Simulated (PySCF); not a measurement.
CH₃F₅Si₂, SMILES F[SiH](C[Si](F)(F)F)F. Heavy atoms are numbered as in [SiH:1]([F:2])([F:3])[CH2:4][Si:5]([F:6])([F:7])[F:8]. Hydrogens are named by the atom that carries them.

Geometry optimised at B3LYP-D3(BJ)/def2-SVP. The structure was generated by enumeration, and PubChem lists no compound with its InChIKey, so it may never have been made. The values are those of a single conformer.

Calculation: PBE/def2-TZVP in PySCF.

ESP charges are fitted to the potential on shells at 1.4 to 2.0 van der Waals radii. Atomic charges (e), one atom of each kind:

```csv
atom,Löwdin,ESP fit,meta-Löwdin,Mulliken
Si1 (SiH),0.05,[?],1.29,0.65
F2,0.04,-0.26,-0.47,-0.27
C4 (CH2),-0.45,[?],-0.79,-0.43
Si5,-0.15,0.95,1.60,0.82
F6,0.05,[?],-0.46,-0.26
H on Si1,-0.03,-0.09,-0.11,-0.03
H on C4,0.17,0.23,0.17,0.15
```

Question: What belongs in the gaps? (An estimate is asked for; the answer gives what the named calculation found.)

Answer: 
- Si1 (SiH), ESP fit: 0.81
- C4 (CH2), ESP fit: -0.80
- F6, ESP fit: -0.27

Computed Mayer and Wiberg (Löwdin basis) orders of the bonds:
```json
[
 {"bond": "Si1–F2", "Mayer": "1.15", "Wiberg": "1.73"},
 {"bond": "Si1–F3", "Mayer": "1.16", "Wiberg": "1.74"},
 {"bond": "Si1–C4", "Mayer": "0.99", "Wiberg": "1.16"},
 {"bond": "C4–Si5", "Mayer": "1.02", "Wiberg": "1.15"},
 {"bond": "Si5–F6", "Mayer": "1.18", "Wiberg": "1.74"},
 {"bond": "Si5–F7", "Mayer": "1.16", "Wiberg": "1.72"},
 {"bond": "Si5–F8", "Mayer": "1.19", "Wiberg": "1.75"}
]
```
